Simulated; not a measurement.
Two isomers of CH9NOSi2: A = `CN([SiH3])[SiH2]O`, B = `CO[SiH2]N[SiH3]`.

Calculated with an electronic-structure code (gas phase, PBE0-D4/def2-TZVP geometries, no zero-point term in ΔE). CBS: MP2 limit from def2 TZ/QZ plus the TZ coupled-cluster correction, frozen cores. DFT in def2-TZVPP. B3LYP here is the variant with VWN-RPA as its local correlation; programs differ in this. Each species was taken in one conformer, which may not be the lowest.

(1) Which is lower in electronic energy at CCSD(T)/CBS, and by how much? (Estimate.)

(2) Give E(B) − E(A) in kcal/mol with B3LYP-D4, PBE-D4, B2PLYP, CCSD/def2-TZVPP, ωB97M-V, r2SCAN-D4, PBE0-D4. (Best estimate.)

Largest T1 diagnostic: 0.011.

Answers

(1) The program gave: A, by 3.6 kcal/mol.

(2) The program gave: B3LYP-D4 2.6, PBE-D4 3.8, B2PLYP 2.4, CCSD/def2-TZVPP 2.9, ωB97M-V 3.1, r2SCAN-D4 2.8, PBE0-D4 3.5. None reverses the order clearly.

In def2-TZVPP, CCSD(T) changes the Hartree–Fock value by +4.1 kcal/mol (the triples alone add +0.5 kcal/mol) and MP2 changes it by +5.1 kcal/mol. The D4 term adds +1.2 kcal/mol with B3LYP and +0.6 kcal/mol with PBE0; it sums over pairs of atoms, weighted by their polarisabilities, and B3LYP, whose exchange is more repulsive, gets the larger term.

Wall-clock times of runs on species here: CCSD(T)/def2-TZVPP single point (2 runs), 11 s to 25 min each. They ran on 2 to 4 threads of AMD EPYC 7R13 or Arm Neoverse N1, plus one NVIDIA H100 GPU for one of the runs. Shared hosts and GPUs; development build.
